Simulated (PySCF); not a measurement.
Radial density of Rn (radon, neutral)

revPBE, [Rn], closed-shell 1S. Computed with PySCF 2.14 in x2c-QZVPPall (16s10p9d6f1g, 142 functions), with scalar relativity by spin-free X2C-1e.

```json
{"r (bohr)": "0.0171", "4πr²ρ (e/bohr)": "107.8"}
{"r (bohr)": "0.0288", "4πr²ρ (e/bohr)": "129.5"}
{"r (bohr)": "0.0484", "4πr²ρ (e/bohr)": "164.9"}
{"r (bohr)": "0.0814", "4πr²ρ (e/bohr)": "128.9"}
{"r (bohr)": "0.137", "4πr²ρ (e/bohr)": "155.3"}
{"r (bohr)": "0.230", "4πr²ρ (e/bohr)": "90.94"}
{"r (bohr)": "0.388", "4πr²ρ (e/bohr)": "96.69"}
{"r (bohr)": "0.652", "4πr²ρ (e/bohr)": "34.16"}
{"r (bohr)": "1.10", "4πr²ρ (e/bohr)": "17.93"}
{"r (bohr)": "1.84", "4πr²ρ (e/bohr)": "6.026"}
{"r (bohr)": "3.10", "4πr²ρ (e/bohr)": "1.780"}
{"r (bohr)": "5.22", "4πr²ρ (e/bohr)": "0.1051"}
{"r (bohr)": "8.78", "4πr²ρ (e/bohr)": "0.0007574"}
```

Densities and radii are taken from the X2C orbitals without a picture-change correction, which distorts them close to the nucleus.

Spin-orbit coupling, which splits the p, d and f shells strongly at this Z, is absent.
